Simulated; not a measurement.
Reactions of C2H5NO2Si (`N=C1OC([SiH3])O1`).

Computed with an electronic-structure code on PBE0-D4/def2-TZVP structures; ΔE is electronic, products minus reactants. CCSD(T)/CBS adds triple-zeta CCSD(T) − MP2 to the extrapolated MP2 energy (def2 sets, frozen cores). This one scheme is used for every species, atoms too. DFT in def2-TZVPP. Open shells (•) are unrestricted, without spin–orbit coupling. Spin–orbit coupling would lower the free atoms: a little for C, O, Si. Each species was taken in one conformer, which may not be the lowest. Close contacts that the SMILES don't draw, and that count in the energies: H···Al 1.98 Å in `[CH3][AlH][SiH2]S[SiH3]`.

| reaction | HF/CBS(def2) (kcal/mol) | PBE-D4 (kcal/mol) | ωB97X-V (kcal/mol) |
| --- | --- | --- | --- |
| `N=C1OC([SiH3])O1` + `N[SiH](N)Cl` → `N[SiH](Cl)N[SiH3]` + `N=C1OCO1` | -20.8 | -15.5 | -17.7 |
| `N=C1OC([SiH3])O1` → `O=CN1CO[SiH2]1` | -60.0 | -49.9 | -53.6 |
| `N=C1OC([SiH3])O1` → 2 C• + 5 H• + N• + 2 O• + Si• | 668.4 | 1046.5 | 1015.2 |
| `N=C1OC([SiH3])O1` + `CCC` → `CC(C)[SiH3]` + `N=C1OCO1` | -1.7 | -1.6 | -2.0 |
| `N=C1OC([SiH3])O1` → `CO[SiH]1OC1=N` | -40.0 | -38.8 | -39.0 |
| `N=C1OC([SiH3])O1` + `[CH3][AlH][SiH2]S` → `[CH3][AlH][SiH2]S[SiH3]` + `N=C1OCO1` | -19.3 | -25.6 | -23.6 |
| `N=C1OC([SiH3])O1` + `ClC1C=C1` → `[SiH3]C1(Cl)C=C1` + `N=C1OCO1` | -4.2 | -3.8 | -3.8 |
| `N=C1OC([SiH3])O1` + `COB(N)O` → `COB(N)O[SiH3]` + `N=C1OCO1` | -32.8 | -22.5 | -26.2 |
| `N=C1OC([SiH3])O1` + `N[SiH](Cl)Cl` → `[SiH3]N[SiH](Cl)Cl` + `N=C1OCO1` | -21.5 | -15.5 | -17.8 |
| `N=C1OC([SiH3])O1` → `N=C1OCO1` + `[SiH2]` | 45.1 | 52.6 | 53.6 |

Give the CCSD(T)/CBS values in the same order. (Best estimate.)

The calculation gave: -17.9, -55.9, 1005.0, -2.1, -44.1, -24.5, -4.4, -26.3, -18.1, 51.3 kcal/mol.

Largest T1 diagnostic: 0.015, for `CO[SiH]1OC1=N`.

Wall-clock times of runs on species here (3 to 14 atoms): PBE-D4/def2-TZVPP single point (17 runs), 0.3 to 5.5 s each on 2 to 4 threads, plus one NVIDIA H100 GPU for one of the runs; CCSD(T)/def2-TZVPP single point (17 runs), 0.35 s to 14 min each on 2 to 4 threads, plus one NVIDIA H100 GPU for 2 of the runs. They ran on various AMD EPYC, Arm Neoverse and Intel Xeon processors (where recorded). Some hosts and some GPUs were shared, and the program was a development build.
